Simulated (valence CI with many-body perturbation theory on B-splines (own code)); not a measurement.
Sensitivity of CI+MBPT for Bk LXXVII

Calculated by configuration interaction combined with many-body perturbation theory (CI+MBPT): three valence electrons over a frozen Dirac-Fock core [Ar], radial functions for each j: 6 s, 6 p, 5 d, 5 f, 1 g, with the one-electron correlation potential Σ1 (screened to all orders), the two-electron term Σ2, the three-electron term Σ3, Breit, model QED; selected single and double excitations, second order for the rest, scaled by the run's own slope (own B-spline code, finite nucleus).

The last digits are not significant, and no measured levels were compared; by estimate large intervals hold to a few tenths of a per cent, small ones and those within an open d or f shell to about a per cent. Only levels of the ground parity were solved; by the run's estimate the other parity begins above the list, which can be wrong where configurations are misplaced.

The reference run has the lowest level (3d3/2^3) J=3/2 and an ionisation energy of 10073.1 eV. Its largest variational space holds 2003 state functions.

Levels are named by their leading jj configuration (3d3/2^4 stands for four electrons in 3d with j = 3/2), which in mixed levels can hold well under half, so a name can repeat and another be missing. Letters in brackets count levels of one name in rising energy.

Changed runs:
A. shift of the energy in Σ1 (hartree) 0 → 69.344
B. Breit term on → off
C. scale of Σ1 1 → 0; scale of Σ2 1 → 0; three-electron term on → off
D. start configuration 3d3 → 3s3 (bad on purpose)

Excitation energies of the reference run in cm⁻¹, and shifts in cm⁻¹:

```json
{"Level": "(3d3/2^2 3d5/2) J=5/2 [a]", "Reference": "2024480", "A": "+2224", "B": "+43193", "C": "-10842"}
{"Level": "(3d3/2^2 3d5/2) J=3/2", "Reference": "2092170", "A": "+2219", "B": "+37094", "C": "-9377"}
{"Level": "(3d3/2^2 3d5/2) J=9/2", "Reference": "2118650", "A": "+2222", "B": "+74852", "C": "-10626"}
{"Level": "(3d3/2^2 3d5/2) J=7/2", "Reference": "2135550", "A": "+2229", "B": "+64351", "C": "-9131"}
{"Level": "(3d3/2^2 3d5/2) J=1/2", "Reference": "2153430", "A": "+2221", "B": "+42061", "C": "-7599"}
{"Level": "(3d3/2^2 3d5/2) J=5/2 [b]", "Reference": "2442710", "A": "+2234", "B": "+38636", "C": "-3786"}
{"Level": "Ionisation energy (eV)", "Reference": "10073.1", "A": "+0.28", "B": "+13.4", "C": "-9.5"}
```

Run D: It gave no result: a shell was given more electrons than it holds. The program said: "a valence shell holds more than 4l+2 electrons".

Cost: 3 of the runs behind this took 15 to 16 s of wall time each, on one thread of Arm Neoverse V1. The hosts were shared, so the times are rough.
